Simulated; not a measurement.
One change: `[CH3][SnH2][SiH2]O` becomes `[CH3][SnH2][SiH2][InH][Cl]`.

PBE0-D4/def2-TZVP geometries, multiplicity 1. Each molecule was computed in one conformer, which needn't be the lowest.

Elements past krypton have def2 core potentials.

```json
{"property": "HOMO–LUMO gap (B3LYP/def2-TZVPP) / eV", "`[CH3][SnH2][SiH2]O`": "6.45"}
{"property": "LUMO energy (B3LYP/def2-TZVPP) / eV", "`[CH3][SnH2][SiH2]O`": "-0.68"}
{"property": "HOMO energy (PBE0/def2-TZVPP) / eV", "`[CH3][SnH2][SiH2]O`": "-7.31"}
{"property": "LUMO energy (PBE/def2-TZVPP) / eV", "`[CH3][SnH2][SiH2]O`": "-1.27"}
{"property": "size of the dipole moment (B3LYP/def2-TZVPP) / D", "`[CH3][SnH2][SiH2]O`": "0.83"}
{"property": "LUMO energy (ωB97M-V/def2-TZVPP) / eV", "`[CH3][SnH2][SiH2]O`": "1.14"}
```

**Question.** What does the change do to each property? (An estimate is asked.)

**Answer.** The program gave:
| property | `[CH3][SnH2][SiH2][InH][Cl]` | shift |
| --- | --- | --- |
| HOMO–LUMO gap (B3LYP/def2-TZVPP) / eV | 4.81 | -1.64 |
| LUMO energy (B3LYP/def2-TZVPP) / eV | -2.37 | -1.69 |
| HOMO energy (PBE0/def2-TZVPP) / eV | -7.38 | -0.07 |
| LUMO energy (PBE/def2-TZVPP) / eV | -2.81 | -1.54 |
| size of the dipole moment (B3LYP/def2-TZVPP) / D | 2.30 | 1.47 |
| LUMO energy (ωB97M-V/def2-TZVPP) / eV | -0.58 | -1.72 |

With PBE0 the HOMO falls by 0.07 eV and the LUMO falls by 1.67 eV, so the gap narrows by about 1.60 eV. PBE moves the HOMO by -0.17 eV and ωB97M-V by 0.03 eV. Dipoles are sizes alone; their direction can turn.

B3LYP here is the variant with VWN-RPA as its local correlation; programs differ in this.

Positive LUMOs are unbound, so they and the gaps depend on the basis.

Wall-clock times of runs on species here (12 to 13 atoms): PBE0-D4/def2-TZVPP single point (2 runs), 2.3 to 3.5 s each on 2 to 4 threads, plus one NVIDIA H100 GPU for one of the runs; PBE0-D4/def2-TZVP vibrational analysis, 2.5 min on one NVIDIA H100 GPU, with 2 threads. They ran on AMD EPYC 7R13 or Arm Neoverse V1. The hosts and some GPUs were shared, and the program was a development build.
